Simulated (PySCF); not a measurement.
C4H15HfN2OSi, doublet, geometry from GFN2-xTB (such geometries of metal compounds can be far from the true shape) (the multiplicity is a formal guess) (core potentials on Hf). Base run: DF-BLYP/def2-SV(P) in PySCF.

Input for PySCF:
```python
from pyscf import gto, scf, dft

mol = gto.M(
    atom='''
Hf    0.11216073   -0.24255371   -0.01105502
N     0.15585349   -1.44501627    1.55243199
C    -1.15307816   -1.28228530    2.16944864
C     1.19714286   -1.06983756    2.49190020
H    -1.24079941   -1.91570359    3.06309483
H    -1.33511232   -0.23000189    2.48664360
H    -1.93085087   -1.58137233    1.45771075
H     1.09114227   -0.02522926    2.83916698
H     1.16371090   -1.72188539    3.37544024
H     2.17367022   -1.18254222    2.01720091
N     1.30408760    1.31306995    0.18943139
C     0.45197570    2.33447247    0.78058082
C     1.74492215    1.73559918   -1.13128054
H     1.02684293    3.24894125    0.98133007
H    -0.39152252    2.60771731    0.11563817
H     0.05443441    1.96346615    1.73729749
H     0.89861445    1.98741003   -1.79675482
H     2.37914087    2.63027919   -1.04875822
H     2.34273125    0.93833063   -1.58789854
O    -1.51705104    0.19471300   -0.89935996
Si   -1.52364794    0.00007818   -2.48372417
H    -1.56349528    1.30889784   -3.15300380
H    -2.67996097   -0.80659893   -2.87371357
H    -0.26200143   -0.70070920   -2.90735298
''',
    basis='def2-sv(p)',
    ecp={'Hf': 'def2-sv(p)'},
    spin=1,
    verbose=4,
)

mf = dft.UKS(mol)
mf.xc = 'blyp'
mf = mf.density_fit(auxbasis='def2-universal-jkfit')
mf.kernel()
```

The base run was repeated with changes; each row names its change, and settings that it needs were set with it.

```
change            basis functions      E (Eh)  HOMO (eV)  dipole (D)  core-seconds (rough)
----------------  ---------------  ----------  ---------  ----------  --------------------
base                          171  -683.12471      -3.10        1.42                    70
basis = LANL2DZ               123  -398.70552      -3.04        1.52                    60
basis = def2-SVP                ?           ?      -3.04           ?                    90
```

Q: Complete the blanks.

A: 
- basis = def2-SVP, basis functions: 223
- basis = def2-SVP, E (Eh): -683.17065
- basis = def2-SVP, dipole (D): 1.45

Totals compare only among sets that treat the same electrons; sets with core potentials leave the core out.

Open shells are given as the SCF converged; they aren't shown to be the lowest states, and a large step between rows can be another state.
